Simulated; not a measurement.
Series AlCl2X: binding per atom (eV) at several levels, gas phase, relaxed structures. Core potentials for I in the def2 sets, no spin–orbit coupling. Binding counts from free atoms in the multiplicity of their measured ground term, without zero-point energy. The structures are stationary points that may keep the symmetry of their start. Correlated methods freeze inner cores and use unrestricted references for open shells.

```csv
species,state,geometry,PBE-D4/def2-SVP,PBE-D4/def2-TZVP,PBE0-D4/def2-SVP,PBE0-D4/def2-TZVP,CCSD(T)/def2-TZVPP
AlCl2I (AlICl2),singlet,PBE0-D4/def2-SVP,3.06,3.05,3.03,3.03,2.94
AlCl2F,singlet,r2SCAN-D4/def2-TZVP,3.79,3.78,3.70,3.72,3.66
AlCl2Br (AlBrCl2),singlet,B3LYP-D4/def2-SVP,3.24,3.22,3.20,3.20,3.11
AlCl2H (AlHCl2),singlet,PBE0-D4/def2-TZVP,3.02,3.01,3.00,3.00,2.95
AlCl2(CN) (AlCNCl2),singlet,r2SCAN-D4/def2-SVP,4.44,4.41,4.28,4.26,4.12
AlCl2(OH) (AlCl2OH),singlet,PBE0-D4/def2-TZVP,3.72,3.73,3.64,3.66,3.62
AlCl2(CCH) (C2HAlCl2),singlet,PBE0-D4/def2-SVP,4.35,4.32,4.25,4.23,4.10
AlCl2(NCS) (AlCSNCl2),singlet,PBE-D4/def2-SVP,4.44,4.40,4.26,4.24,4.03
AlCl2(NCO) (AlCNCl2O),singlet,PBE-D4/def2-SVP,4.86,4.80,4.66,4.61,4.40
AlCl2(NH2) (AlNCl2H2),singlet,PBE0-D4/def2-SVP,3.53,3.54,3.47,3.48,3.40
AlCl2Me (CH3AlCl2),singlet,PBE0-D4/def2-SVP,3.67,3.65,3.64,3.63,3.55
AlCl2(SiH3) (AlSiH3Cl2),singlet,PBE0-D4/def2-SVP,3.03,3.03,3.02,3.02,2.97
AlCl2(OMe) (CH3AlCl2O),singlet,r2SCAN-D4/def2-SVP,3.91,3.89,3.84,3.83,3.75
AlCl2(SMe) (CH3AlCl2S),singlet,r2SCAN-D4/def2-SVP,3.66,3.65,3.62,3.61,3.51
```

(1) Estimate the column for MP2/def2-TZVP.

(1) AlCl2I (AlICl2) 3.12; AlCl2F 3.88; AlCl2Br (AlBrCl2) 3.28; AlCl2H (AlHCl2) 3.03; AlCl2(CN) (AlCNCl2) 4.36; AlCl2(OH) (AlCl2OH) 3.76; AlCl2(CCH) (C2HAlCl2) 4.28; AlCl2(NCS) (AlCSNCl2) 4.27; AlCl2(NCO) (AlCNCl2O) 4.67; AlCl2(NH2) (AlNCl2H2) 3.47; AlCl2Me (CH3AlCl2) 3.59; AlCl2(SiH3) (AlSiH3Cl2) 2.97; AlCl2(OMe) (CH3AlCl2O) 3.83; AlCl2(SMe) (CH3AlCl2S) 3.56.

Cost: 157 timed runs behind this (inputs of 4 to 8 atoms) needed 0.35 s to 5.9 min of wall time each (median 3.1 s), on 2 to 4 threads of various AMD EPYC, Arm Neoverse and Intel Xeon processors, plus one NVIDIA H100 GPU for one of the runs. For example: PBE-D4/def2-SVP single point (14 runs), 0.35 to 1.5 s each on 2 to 4 threads; CCSD(T)/def2-TZVPP single point (19 runs), 4.5 s to 5.9 min each on 2 to 4 threads, plus one NVIDIA H100 GPU for one of the runs. The times give a sense of scale, and aren't a controlled comparison. The hosts and some GPUs were shared, and the program was a development build.
